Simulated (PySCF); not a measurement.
NICS in isomers of C7H9PS.

NICS = −σ at a ghost point: NICS(0) at the centroid of the ring atoms, NICS(1) 1 Å to either side along the normal of their mean plane, zz for the tensor component along that normal. Level: GIAO PBE0/pcSseg-1 (PySCF, non-relativistic, gas phase) on the PBE0-D3(BJ)/def2-SVP geometries, one conformer each. Atom numbers follow the mapped SMILES.

Task: Order these rings by mean NICS(1)zz, lowest (most negative) first (ppm).
A. ring C3–C4–C5–C6–C8–P9 in `[CH3:1][S:2][c:3]1[cH:4][cH:5][c:6]([CH3:7])[cH:8][p:9]1`
B. ring C5–C6–C7–S8–C9 in `[CH3:1][CH2:2]/[CH:3]=[P:4]/[c:5]1[cH:6][cH:7][s:8][cH:9]1`
C. ring P4–C6–C7–C8–C9 in `[CH:1]#[C:2][CH2:3][P:4]1(=[S:5])[CH2:6][CH:7]=[CH:8][CH2:9]1`

Result: B (-27.0), A (-23.3), C (-3.8).

```json
{"SMILES": "CC/C=P/c1ccsc1", "ring": "5-membered ring with S; formal bonds all aromatic", "NICS(0)": "-12.4", "NICS(1)": "-11.5", "NICS(1)zz": "-27.0", "HOMA": "0.81", "rms pucker (Å)": "0.00", "ring atoms with four or more neighbours": "0"}
{"SMILES": "CSc1ccc(C)cp1", "ring": "6-membered ring with P; formal bonds all aromatic", "NICS(0)": "-7.0", "NICS(1)": "-9.8", "NICS(1)zz": "-23.3", "HOMA": "0.88", "rms pucker (Å)": "0.00", "ring atoms with four or more neighbours": "0"}
{"SMILES": "C#CCP1(=S)CC=CC1", "ring": "5-membered ring with P; formal bonds 1 double, 4 single", "NICS(0)": "-3.3", "NICS(1)": "-3.4", "NICS(1)zz": "-3.8", "HOMA": "–", "rms pucker (Å)": "0.03", "ring atoms with four or more neighbours": "3"}
```

NICS(0) gives the same order. The isotropic NICS(1) gives the same order. HOMA uses Krygowski's 1993 parameters; it is left out where a ring has a four-coordinate atom, a triple bond, no multiple bond or a kind of bond without parameters. NICS(1) and NICS(1)zz are means over the two faces.

Time and hardware: 3 timed runs behind this (PBE0/pcSseg-1 NMR shielding; inputs of 18 atoms) needed 39 to 70 s of wall time each, on one thread of various Arm Neoverse and Intel Xeon processors. The machines were shared with other jobs.
